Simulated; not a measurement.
## Which isomer of C2SSi gives these data?

These gas-phase data were calculated for one isomer of C2SSi at PBE0-D3(BJ)/def2-SVP (harmonic, unscaled wavenumbers; equilibrium rotational constants with average atomic masses):

| Item | Value |
| --- | --- |
| rotational constants | 1.584 GHz |
| all wavenumbers above 1500 cm⁻¹ | 1979 |
| dipole moment | 1.70 D (PBE0/def2-TZVPD) |

Candidates:

(1) `[C]=C=[Si]=S`, a singlet
(2) `[Si]=C=C=S`, a singlet

**Question.** Assign the data to one candidate and say why. Where the bands don't settle it, estimate the moments of inertia from typical bond lengths.

**Answer.** Candidate (2). The rotational constants decide: (1) would give 1.976 GHz.

The same quantities for all candidates:

```tsv
	rotational constants (GHz)	wavenumbers above 1500 cm⁻¹	dipole (D)	E above the lowest, PBE0-D3(BJ)/def2-SVP (kcal/mol)
(1)	1.976	1998	3.74	40.8
(2)	1.584	1979	1.70	0.0
```

Harmonic stretches to hydrogen usually lie a few per cent above observed fundamentals. Programs: an electronic-structure code.

Run times: 6 timed runs behind this (inputs of 4 atoms) needed 5.7 to 27 s of wall time each (median 6.8 s), on one thread of Arm Neoverse V1. The hosts were shared with other jobs. The program was a development build.
